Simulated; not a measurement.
Species: Pb III. Configuration: [Hg].

Method: Dirac Kohn-Sham, PBE, spin-unpolarised, spherical densities, point nucleus; computed with a radial shooting solver on a logarithmic mesh with Libxc functionals.

Energy parts (eV):
part                       energy
total                  -569474.94
kinetic                 663158.36
electron-nucleus      -1440351.78
Hartree                 218325.41
exchange-correlation    -10606.93

Orbitals (lengths in bohr, moments of r in powers of bohr):
orbital,occ.,eigenvalue (eV),<r^4>
1s1/2,2,-87998.45,3.532e-07
2s1/2,2,-15739.13,0.00005064
2p1/2,2,-15113.15,0.00002987
2p3/2,4,-12923.19,0.00004820
3s1/2,2,-3790.447,0.001829
3p1/2,2,-3508.466,0.001585
3p3/2,4,-3019.833,0.002253
3d3/2,4,-2557.347,0.001477
3d5/2,6,-2453.395,0.001640
4s1/2,2,-871.1329,0.04006
4p1/2,2,-749.1602,0.04228
4p3/2,4,-629.5547,0.05919
4d3/2,4,-431.1695,0.06835
4d5/2,6,-408.8526,0.07553
5s1/2,2,-160.5296,0.9633
4f5/2,6,-152.0766,0.1160
4f7/2,8,-147.0456,0.1227
5p1/2,2,-118.9620,1.309
5p3/2,4,-96.6243,1.935
5d3/2,4,-39.4041,5.851
5d5/2,6,-36.7912,6.791
6s1/2,2,-27.4324,42.13

The highest occupied level is 6s1/2 at -27.432 eV. Summed over all electrons, <r^2> = 45.85 bohr^2, which gives a Langevin (diamagnetic) susceptibility term of -36.3 x 10^-6 cm^3/mol. The density falls to 0.001 e/bohr^3 at r = 3.68 bohr.

The calculation behind this took 0.2 s on one thread (processor not recorded).
